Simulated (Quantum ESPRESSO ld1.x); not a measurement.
Species: S III. Configuration: [Ne] 3s2 3p2 (the NIST ground configuration). All-electron calculation, scalar-relativistic Kohn-Sham, revPBE, spin-unpolarised, spherical densities, point nucleus. Program: ld1.x of Quantum ESPRESSO 7.5.

Normalised radial functions P(r) = r R(r), r in bohr:

r             2p       3p
0.009237  0.0107   0.0033
0.01174   0.0168   0.0053
0.01493   0.0264   0.0083
0.01898   0.0411   0.0129
0.02393   0.0627   0.0196
0.03042   0.0960   0.0301
0.03867   0.1452   0.0455
0.04916   0.2162   0.0676
0.0625    0.3153   0.0984
0.07945   0.4485   0.1395
0.101     0.6186   0.1913
0.1284    0.8214   0.2516
0.1632    1.0416   0.3135
0.2075    1.2497   0.3644
0.2638    1.4022   0.3848
0.3353    1.4508   0.3513
0.4263    1.3624   0.2440
0.5419    1.1400   0.0563
0.6889    0.8302  -0.1948
0.8758    0.5113  -0.4651
1.105     0.2650  -0.6864
1.404     0.1058  -0.8065
1.785     0.0310  -0.7688
2.269     0.0061  -0.5924
2.885     0.0007  -0.3639
3.667     0.0000  -0.1741
4.662     0.0000  -0.0604
5.926     0.0000  -0.0139

2p: eigenvalue -182.26 eV, 0 radial nodes, <r> = 0.442 bohr, 90 % of the charge inside 0.735 bohr. 3p: eigenvalue -27.957 eV, 1 radial node at r = 0.574 bohr, <r> = 1.77 bohr, 90 % of the charge inside 2.69 bohr.

The run behind this took 0.61 s on one thread (processor not recorded).
